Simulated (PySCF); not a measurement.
# How methods differ on the ionisation energy of Fm(93+)

Fm(93+) [He] 2s2 2p3 [2p1/2^2 2p3/2^1, M_J = 3/2] → Fm(94+) [He] 2s2 2p2 [2p1/2^2, M_J = 0], as a difference of total energies. Computed with PySCF 2.14 in an uncontracted even-tempered set (16 s from 100 bohr⁻², ratio 2.4; 14 p from 130 bohr⁻², ratio 2.4; 5 d from 420 bohr⁻², ratio 2.6; 4 f from 630 bohr⁻², ratio 2.6), with the two-component X2C-1e Hamiltonian. Correlated levels: nothing frozen; the 26 highest virtual spinors dropped. "Screened" scales the spin-orbit matrix elements by Boettger's factors to mimic the two-electron term; Breit and QED terms are absent.

```
                    method  ionisation energy (eV)
           GHF (spin-free)                 33462.2
          GMP2 (spin-free)                 33462.9
 GHF (screened spin-orbit)                 31843.8
GMP2 (screened spin-orbit)                 31844.7
```

For this ion Breit and QED terms and the two-electron picture change, all absent here, outweigh the correlation shift from GHF to GMP2.

The spin-free rows relax to the high-spin LS determinant and lack the spin-orbit shift.

The labels give the starting determinants; with spin-orbit coupling the two ends relaxed to ⟨J²⟩ = 3.75, ⟨L²⟩ = 2.68, ⟨S²⟩ = 1.46 and ⟨J²⟩ = 0.00, ⟨L²⟩ = 1.33, ⟨S²⟩ = 1.33.

For comparison: 31800 ± 400 eV (theoretical estimate listed by NIST; NIST Atomic Spectra Database, ionization energies).
